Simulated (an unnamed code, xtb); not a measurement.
**Redistribution: C4H4BrN + C2H3Cl → C4H4ClN + C2H3Br**

Species: C4H4BrN `Brc1ccc[nH]1`, singlet; C2H3Cl `C=CCl`, singlet; C4H4ClN `Clc1ccc[nH]1`, singlet; C2H3Br (vinyl bromide) `C=CBr`, singlet. The partners trade Br for Cl; both sit on C, so the bond types are kept.

Shapes, held fixed at every level: PBE0-D4/def2-TZVP. Programs: unnamed code, xtb 6.7.1. The zero-point and thermal change to 298 K, harmonic and unscaled (PBE0-D4/def2-TZVP), is -0.3 kJ/mol.

Task: Estimate ΔH(298 K) of this reaction.

Result: The highest level, CCSD(T)/def2-TZVPP, gives ΔH(298 K) = +1.6 kJ/mol; the levels span -0.1 to +4.7. That is about zero within the method's error. They disagree on the sign: 7 of 9 are positive. The column of differences is taken from that level and isn't an error. No measured value is set beside it here. Relativity is left out for Br. Outer-core shells of Br are correlated in most correlated rows, in sets that cover them unevenly. Core time is wall time times threads, on shared x86 and Arm servers, and rough.

```
                level                   kind  ΔH(298 K) (kJ/mol)  less CCSD(T)/def2-TZVPP core time (sum over the molecules)
             GFN0-xTB         semi-empirical                +4.7                     +3.1                                  –
     SPW92/def2-TZVPP                    LDA                -0.1                     -1.7                               11 s
    PBE-D4/def2-TZVPP                    GGA                +0.4                     -1.2                               21 s
 r2SCAN-D4/def2-TZVPP               meta-GGA                 0.0                     -1.6                               44 s
r2SCAN0-D4/def2-TZVPP          global hybrid                 0.0                     -1.6                               49 s
    B2PLYP/def2-TZVPP          double hybrid                +0.9                     -0.7                               50 s
       MP2/def2-TZVPP    perturbation theory                +3.0                     +1.4                                  –
      CCSD/def2-TZVPP  coupled cluster or CI                +1.2                     -0.4                                  –
   CCSD(T)/def2-TZVPP  coupled cluster or CI                +1.6                      0.0                             20 min
```

Time and hardware: 48 timed runs behind this, on 1 to 4 threads of various AMD EPYC, Arm Neoverse and Intel Xeon processors (where recorded). Among them: r2SCAN-D4/def2-TZVPP single point in the unnamed code (4 runs, 6 to 10 atoms), 0.9 to 6 s each on 4 threads; r2SCAN0-D4/def2-TZVPP single point in the unnamed code (4 runs, 6 to 10 atoms), 0.95 to 6 s each on 4 threads; CCSD(T)/def2-TZVPP single point in the unnamed code (4 runs, 6 to 10 atoms), 4.2 s to 3.1 min each on 4 threads. The times give a sense of scale, and aren't a controlled comparison. Some hosts were shared, and the unnamed code was a development build.
